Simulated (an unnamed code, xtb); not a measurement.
C4H9BrO: which of two isomers lies lower

Structure a is `C[C@H](O)CCBr`, a singlet and structure b is `CCOCCBr`, a singlet. Both are isolated molecules in the gas phase, relaxed with PBE-D3(BJ)/def2-SVP, each in the lowest conformer that the search found.

Quicker runs give these differences E(b) − E(a): GFN2-xTB +4.5 kcal/mol; HF/STO-3G −2.8 kcal/mol (at GFN2-xTB geometries); r2SCAN-D4/def2-SVP +9.1 kcal/mol (at GFN2-xTB geometries).

Estimate which is lower in electronic energy at CCSD(T)/def2-SVP + ΔMP2/def2-TZVPP, and by roughly how much.

The CCSD(T)/def2-SVP + ΔMP2/def2-TZVPP calculation puts structure a lower, by 10.7 kcal/mol.

How the difference moves with the method:

| level | geometry | E(b) − E(a) (kcal/mol) | departure from the last row (kcal/mol) | job, with rough time for the two |
| --- | --- | --- | --- | --- |
| GFN2-xTB | GFN2-xTB | +4.5 | −6.3 | optimisation |
| HF/STO-3G | GFN2-xTB | −2.8 | −13.5 | single point, 0.4 s |
| r2SCAN-D4/def2-SVP | GFN2-xTB | +9.1 | −1.6 | single point, 4 s |
| PBE-D3(BJ)/def2-SVP | PBE-D3(BJ)/def2-SVP | +8.7 | −2.0 | optimisation, 19 s |
| HF/def2-SVP | PBE-D3(BJ)/def2-SVP | +6.7 | −4.0 | part of the CCSD(T) run |
| MP2/def2-SVP | PBE-D3(BJ)/def2-SVP | +11.2 | +0.5 | part of the CCSD(T) run |
| CCSD(T)/def2-SVP | PBE-D3(BJ)/def2-SVP | +9.8 | −0.9 | single point |
| CCSD(T)/def2-SVP + ΔMP2/def2-TZVPP | PBE-D3(BJ)/def2-SVP | +10.7 |  | single point, 1.7 min |

As drawn, b has 1 C–O, 1 C–H in place of 1 C–C, 1 O–H.

HF/STO-3G puts the two in the other order. The largest departure from CCSD(T)/def2-SVP + ΔMP2/def2-TZVPP is that of HF/STO-3G, 13.5 kcal/mol. The last row adds to CCSD(T) the change of the MP2 difference between the two basis sets, here +0.9 kcal/mol.

With thermal terms from frequencies at re-optimised GFN2-xTB minima (ideal gas, soft modes damped towards free rotors, one conformer each, 298.15 K, 1 atm): on the last row, ΔE + ΔZPE = +10.4, ΔH = +10.5, ΔG = +10.2 kcal/mol.

The correlated steps freeze 14 core orbitals; the filled d shell of Br is correlated, in a basis made for valence electrons. Mirror images aren't counted in ΔG. Codes used: unnamed code, xtb 6.7.1; the last row on 4 threads of Arm Neoverse V1 on a shared host.

Wall times with 15 atoms in the input: unnamed code (10 runs), 0.2 to 43 s each. They ran on 4 threads of Arm Neoverse V1. The machines were shared, so the times are rough. The unnamed code was a development build.
